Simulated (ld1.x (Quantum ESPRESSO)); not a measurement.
**Pseudopotential generation for manganese (Mn): ultrasoft, PBE, scalar-relativistic.**

The input file (ld1.x (Quantum ESPRESSO) 7.5):

```
&input
   title='Mn', zed=25., rel=1, dft='PBE', iswitch=3,
   config='[Ar] 3d5 4s2 4p0 4f-2',
   nld=4, rlderiv=2.00, eminld=-8.0, emaxld=5.0, deld=0.04
 /
 &inputp
   pseudotype=3, tm=.true., lloc=-1, rcloc=1.25,
   nlcc=.true., new_core_ps=.true., rcore=1.45,
   which_augfun='PSQ', rmatch_augfun_nc=.true.,
   file_pseudopw='Mn.UPF', file_wfcaegen='ae.wfc', file_wfcncgen='nc.wfc', file_beta='beta', file_chi='chi', file_wfcusgen='us.wfc'
 /
8
3S  1  0   2.00   0.00  1.15  1.55  0.0
4S  2  0   2.00   0.00  1.15  1.55  0.0
3P  2  1   6.00   0.00  1.45  1.85  0.0
4P  3  1   0.00   0.00  1.45  1.85  0.0
3D  3  2   5.00   0.00  1.65  1.85  0.0
3D  3  2   0.00   0.40  1.65  1.85  0.0
4F  4  3  -2.00   0.45  1.70  1.85  0.0
4F  4  3  -2.00   3.10  1.70  1.85  0.0
 &test
   configts(1)='3s2 3p6 3d5 4s2 4p0'
 /
```

Command:

```bash
ld1.x < Mn.in > Mn.out
```

The program printed (shortened: banner, matrices, multipoles, cross overlaps and the repeated all-electron block are left out):

```
Program LD1 v.7.5
     --------------------------- All-electron run ----------------------------

     Mn
     scalar relativistic calculation

     atomic number is 25.00
     dft =PBE   lsd =0 sic =0 latt =0  beta=0.20 tr2=1.0E-14
     Exchange-correlation= PBE
                           (   1   4   3   4   0   0   0)
     mesh =1187 r(mesh) = 100.09544 a.u. xmin = -7.00 dx = 0.01250
     1 Ry =  13.60569312 eV, c = 137.03599908

     n l     nl                  e(Ry)          e(Ha)          e(eV)
     1 0     1S 1( 2.00)      -472.5632      -236.2816     -6429.5493
     2 0     2S 1( 2.00)       -54.6792       -27.3396      -743.9485
     2 1     2P 1( 6.00)       -46.3180       -23.1590      -630.1890
     3 0     3S 1( 2.00)        -6.3120        -3.1560       -85.8792
     3 1     3P 1( 6.00)        -4.0125        -2.0063       -54.5931
     3 2     3D 1( 5.00)        -0.4977        -0.2488        -6.7709
     4 0     4S 1( 2.00)        -0.3753        -0.1877        -5.1069
     4 1     4P 1( 0.00)        -0.1007        -0.0504        -1.3704

     final scf error:  4.0E-15 reached in  30 iterations

     Etot =   -2316.594182 Ry,   -1158.297091 Ha,  -31518.869530 eV

     Ekin =    2342.158424 Ry,    1171.079212 Ha,   31866.688766 eV
     Encl =   -5530.002709 Ry,   -2765.001355 Ha,  -75239.519833 eV
     Eh   =     975.096519 Ry,     487.548260 Ha,   13266.864008 eV
     Exc  =    -103.846416 Ry,     -51.923208 Ha,   -1412.902472 eV

     normalization and overlap integrals

     s(1S/1S) =  1.000000  <r> =   0.0609  <r2> =    0.0050  r(max) =   0.0400
     s(2S/2S) =  1.000000  <r> =   0.2794  <r2> =    0.0922  r(max) =   0.2331
     s(2P/2P) =  1.000000  <r> =   0.2471  <r2> =    0.0751  r(max) =   0.1885
     s(3S/3S) =  1.000000  <r> =   0.8515  <r2> =    0.8370  r(max) =   0.7361
     s(3P/3P) =  1.000000  <r> =   0.9042  <r2> =    0.9647  r(max) =   0.7547
     s(3D/3D) =  1.000000  <r> =   1.2233  <r2> =    2.0288  r(max) =   0.7642
     s(4S/4S) =  1.000000  <r> =   3.0940  <r2> =   11.1372  r(max) =   2.5058
     s(4P/4P) =  1.000000  <r> =   4.5354  <r2> =   24.7127  r(max) =   3.4251

     ------------------------ End of All-electron run ------------------------

     --------------------- Generating US pseudopotential ---------------------

      Generating local potential from pseudized AE potential:
      Matching radius rcloc =   1.2500

      Local pseudo, rcloc= 1.260 Estimated cut-off energy=    15.64 Ry

      Computing core charge for nlcc:

       r > 1.46 : true rho core
      Core charge pseudized with two Bessel functions
      Integrated core pseudo-charge :   0.00
      Wfc-us  3S rcutus= 1.539  Estimated cut-off energy=    23.33 Ry
      Wfc-us  4S rcutus= 1.539  Estimated cut-off energy=    48.11 Ry
      Wfc-us  3P rcutus= 1.833  Estimated cut-off energy=    25.88 Ry
      Wfc-us  4P rcutus= 1.833  Estimated cut-off energy=    49.12 Ry
      Wfc-us  3D rcutus= 1.833  Estimated cut-off energy=    34.70 Ry
      Wfc-us  3D rcutus= 1.833  Estimated cut-off energy=    55.94 Ry
      Wfc-us  4F rcutus= 1.833  Estimated cut-off energy=    41.52 Ry
      Wfc-us  4F rcutus= 1.833  Estimated cut-off energy=    43.96 Ry

     Q pseudized with Bessel functions
     Expected ecutrho=     311.8893 due to l1=  0   l2=  3

     ------------------- End of pseudopotential generation -------------------

     Computing logarithmic derivative in   1.98853
     Computing logarithmic derivative in   1.98853
     Computing the partial wave expansion
     R is outside the sphere for l=    0 j= 0.00
     R is outside the sphere for l=    0 j= 0.00
     R is outside the sphere for l=    1 j= 0.00
     R is outside the sphere for l=    1 j= 0.00
     R is outside the sphere for l=    2 j= 0.00
     R is outside the sphere for l=    2 j= 0.00
     R is outside the sphere for l=    3 j= 0.00
     R is outside the sphere for l=    3 j= 0.00

     ---------------------- Testing the pseudopotential ----------------------

     Mn
     scalar relativistic calculation

     atomic number is 25.00   valence charge is 15.00
     dft =PBE   lsd =0 sic =0 latt =0  beta=0.20 tr2=1.0E-14
     mesh =1187 r(mesh) = 100.09544 xmin = -7.00 dx = 0.01250

     n l     nl             e AE (Ry)        e PS (Ry)    De AE-PS (Ry)
     1 0     3S   1( 2.00)       -6.31200       -6.31196       -0.00004
     2 1     3P   1( 6.00)       -4.01252       -4.01248       -0.00004
     3 2     3D   1( 5.00)       -0.49765       -0.49763       -0.00003
     2 0     4S   1( 2.00)       -0.37535       -0.37534       -0.00001
     3 1     4P   1( 0.00)       -0.10072       -0.10072       -0.00000

     eps = 1.3E-16  iter =  6

     Etot =   -2316.594182 Ry,   -1158.297091 Ha,  -31518.869530 eV
     Etotps =  -209.282546 Ry,    -104.641273 Ha,   -2847.434098 eV

     Ekin =      35.513683 Ry,      17.756841 Ha,     483.188269 eV
     Encl =    -450.849208 Ry,    -225.424604 Ha,   -6134.115975 eV
     Ehrt =     176.106292 Ry,      88.053146 Ha,    2396.048170 eV
     Ecxc =     -22.326499 Ry,     -11.163249 Ha,    -303.767488 eV
     (Ecc =      -0.000121 Ry,      -0.000060 Ha,      -0.001643 eV)
     Epseu=      52.273186 Ry,      26.136593 Ha,     711.212926 eV

     ---------------------- End of pseudopotential test ----------------------
```

The ghost test of this file was not conclusive. Its overlap operator is not positive definite in a basis up to 400 Ry (lowest eigenvalue p -29.42), so the file is unfit for use: the generalised eigenproblem breaks down once the basis is large enough, and its test numbers describe a broken file.

Generation and configuration tests took about 1.8 s on one core of a shared server CPU.

Transferability test of the new file with ld1.x, input:

```
&input
   title='Mn', zed=25., rel=1, dft='PBE', iswitch=2,
   config='[Ar] 3d5 4s2 4p0 4f-2'
 /
 &test
   file_pseudo='Mn.UPF', nconf=8,
   configts(1)='3s2 3p6 3d5 4s2 4p0',
   configts(2)='3s2 3p6 3d5 4s1 4p0',
   configts(3)='3s2 3p6 3d5 4s0 4p0',
   configts(4)='3s2 3p6 3d4 4s0 4p0',
   configts(5)='3s2 3p6 3d3 4s0 4p0',
   configts(6)='3s2 3p6 3d4 4s2 4p0',
   configts(7)='3s1 3p6 3d5 4s2 4p0',
   configts(8)='3s2 3p6 3d5 4s0 4p1'
 /
```

```bash
ld1.x < Mn.test.in > Mn.test.out
```

Pseudopotential blocks of its output, shortened (energy terms left out; the distinct warnings before each block abridged to one line each):

```
     ---------------------- Testing the pseudopotential ----------------------

     n l     nl             e AE (Ry)        e PS (Ry)    De AE-PS (Ry)
     1 0     3S   1( 2.00)       -6.31200       -6.31196       -0.00004
     2 1     3P   1( 6.00)       -4.01252       -4.01248       -0.00004
     3 2     3D   1( 5.00)       -0.49765       -0.49763       -0.00003
     2 0     4S   1( 2.00)       -0.37535       -0.37534       -0.00001
     3 1     4P   1( 0.00)       -0.10072       -0.10072       -0.00000

     eps = 1.3E-16  iter =  6

     Etot =   -2316.594182 Ry,   -1158.297091 Ha,  -31518.869530 eV
     Etotps =  -209.282546 Ry,    -104.641273 Ha,   -2847.434098 eV

     ---------------------- End of pseudopotential test ----------------------

          ---------------------- Testing the pseudopotential ----------------------

     n l     nl             e AE (Ry)        e PS (Ry)    De AE-PS (Ry)
     1 0     3S   1( 2.00)       -6.91644       -6.91557       -0.00087
     2 1     3P   1( 6.00)       -4.61791       -4.61665       -0.00125
     3 2     3D   1( 5.00)       -1.09569       -1.09573        0.00004
     2 0     4S   1( 1.00)       -0.87298       -0.87307        0.00009
     3 1     4P   1( 0.00)       -0.52869       -0.53405        0.00536  !

     eps = 5.9E-16  iter =  9

     Etot =   -2315.975618 Ry,   -1157.987809 Ha,  -31510.453542 eV
     Etotps =  -208.663894 Ry,    -104.331947 Ha,   -2839.016901 eV
     dEtot_ae =       0.618564 Ry
     dEtot_ps =       0.618652 Ry,   Delta E=      -0.000089 Ry

     ---------------------- End of pseudopotential test ----------------------

          ---------------------- Testing the pseudopotential ----------------------

     n l     nl             e AE (Ry)        e PS (Ry)    De AE-PS (Ry)
     1 0     3S   1( 2.00)       -7.62193       -7.62031       -0.00162
     2 1     3P   1( 6.00)       -5.32345       -5.32096       -0.00249
     3 2     3D   1( 5.00)       -1.78734       -1.78765        0.00032
     2 0     4S   1( 0.00)       -1.42860       -1.42889        0.00028
     3 1     4P   1( 0.00)       -1.02115       -1.05024        0.02910  !

     eps = 9.7E-16  iter =  9

     Etot =   -2314.829120 Ry,   -1157.414560 Ha,  -31494.854637 eV
     Etotps =  -207.517130 Ry,    -103.758565 Ha,   -2823.414390 eV
     dEtot_ae =       1.765062 Ry
     dEtot_ps =       1.765416 Ry,   Delta E=      -0.000354 Ry

     ---------------------- End of pseudopotential test ----------------------

          BEWARE! Errors in PS-KS equations
     Warning: n=1, l=0 expected 0 nodes, found 1
     Warning: n=2, l=0 expected 1 nodes, found 3
     Warning: n=2, l=1 expected 0 nodes, found 1
     ---------------------- Testing the pseudopotential ----------------------

     n l     nl             e AE (Ry)        e PS (Ry)    De AE-PS (Ry)
     1 0     3S   1( 2.00)       -8.95436      -11.48704        2.53269  !
     2 1     3P   1( 6.00)       -6.63637       -6.63637        0.00000
     3 2     3D   1( 4.00)       -3.02839       -3.13245        0.10406  !
     2 0     4S   1( 0.00)       -2.21721       -2.21721        0.00000
     3 1     4P   1( 0.00)       -1.72124       -1.72124        0.00000

     eps = 4.8E-19  iter =  6

     Etot =   -2312.438988 Ry,   -1156.219494 Ha,  -31462.335241 eV
     Etotps =   -75.322222 Ry,     -37.661111 Ha,   -1024.811036 eV
     dEtot_ae =       4.155194 Ry
     dEtot_ps =     133.960324 Ry,   Delta E=    -129.805131 Ry

     ---------------------- End of pseudopotential test ----------------------

          BEWARE! Errors in PS-KS equations
     ---------------------- Testing the pseudopotential ----------------------

     n l     nl             e AE (Ry)        e PS (Ry)    De AE-PS (Ry)
     1 0     3S   1( 2.00)      -10.47410      -10.47410        0.00000
     2 1     3P   1( 6.00)       -8.13237       -8.13237        0.00000
     3 2     3D   1( 3.00)       -4.46327       -4.68760        0.22433  !
     2 0     4S   1( 0.00)       -3.10609       -3.10609        0.00000
     3 1     4P   1( 0.00)       -2.53034       -2.53034        0.00000

     eps = 2.6E-19  iter =  4

     Etot =   -2308.708065 Ry,   -1154.354033 Ha,  -31411.573444 eV
     Etotps =   -83.805348 Ry,     -41.902674 Ha,   -1140.229846 eV
     dEtot_ae =       7.886117 Ry
     dEtot_ps =     125.477198 Ry,   Delta E=    -117.591081 Ry

     ---------------------- End of pseudopotential test ----------------------
```

The test run then stopped with an error in chargeps: “negative rho”.
